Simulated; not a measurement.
Results of a calculation; reference values are marked as such.
All-electron atom: Pb3+ in [Kr] 4d10 4f14 5s2 5p5.5 5d10 6s1.5 (fractional occupations, a model configuration).

Level of theory: scalar-relativistic Kohn-Sham, TASK exchange with Perdew-Wang LDA correlation, spin-polarised, spherical densities, finite nucleus; open shells are filled with parallel spins first (spin-orbit coupling, left out, can overturn this in heavy ions); meta-GGA in the generalised Kohn-Sham scheme; Fermi nuclear charge, rms radius 5.5012 fm (a radial shooting solver on a logarithmic mesh with Libxc functionals).

Energy parts (Ry):
part                        energy
total                  -41745.8772
kinetic                 47149.6525
electron-nucleus      -104025.3112
Hartree                 15895.6858
exchange-correlation     -765.9043

Orbitals (lengths in bohr, moments of r in powers of bohr; r(90%) holds 90 % of the orbital's charge):
| orbital | occ. | eigenvalue (Ry) | r(90%) | <r> |
|---|---|---|---|---|
| 1s up | 1 | -6484.324 | 0.0294 | 0.01606 |
| 1s down | 1 | -6484.313 | 0.0294 | 0.01606 |
| 2s up | 1 | -1164.671 | 0.105 | 0.06765 |
| 2s down | 1 | -1164.666 | 0.105 | 0.06765 |
| 2p up | 3 | -999.6972 | 0.100 | 0.06147 |
| 2p down | 3 | -999.6893 | 0.100 | 0.06147 |
| 3s up | 1 | -282.4395 | 0.256 | 0.1747 |
| 3s down | 1 | -282.4345 | 0.256 | 0.1747 |
| 3p up | 3 | -234.9811 | 0.264 | 0.1766 |
| 3p down | 3 | -234.9751 | 0.264 | 0.1766 |
| 3d up | 5 | -186.3097 | 0.248 | 0.1600 |
| 3d down | 5 | -186.3033 | 0.248 | 0.1600 |
| 4s up | 1 | -66.37744 | 0.551 | 0.3848 |
| 4s down | 1 | -66.36687 | 0.551 | 0.3848 |
| 4p up | 3 | -50.74296 | 0.594 | 0.4103 |
| 4p down | 3 | -50.73139 | 0.594 | 0.4103 |
| 4d up | 5 | -32.52836 | 0.642 | 0.4312 |
| 4d down | 5 | -32.51420 | 0.642 | 0.4311 |
| 5s up | 1 | -13.33812 | 1.22 | 0.8550 |
| 5s down | 1 | -13.28826 | 1.22 | 0.8555 |
| 4f up | 7 | -12.36488 | 0.720 | 0.4535 |
| 4f down | 7 | -12.34638 | 0.719 | 0.4532 |
| 5p up | 3 | -8.93014 | 1.41 | 0.9756 |
| 5p down | 2.5 | -8.88312 | 1.41 | 0.9759 |
| 5d up | 5 | -3.91050 | 1.88 | 1.255 |
| 5d down | 5 | -3.86005 | 1.87 | 1.250 |
| 6s up | 1 | -2.89953 | 2.88 | 2.017 |
| 6s down | 0.5 | -2.78281 | 2.88 | 2.011 |

The highest occupied level is 6s down at -37.862 eV. Summed over all electrons, <r^2> = 40.15 bohr^2, which gives a Langevin (diamagnetic) susceptibility term of -31.8 x 10^-6 cm^3/mol.

Timing: the calculation behind this took 0.32 s (wall time) on one thread (processor not recorded).
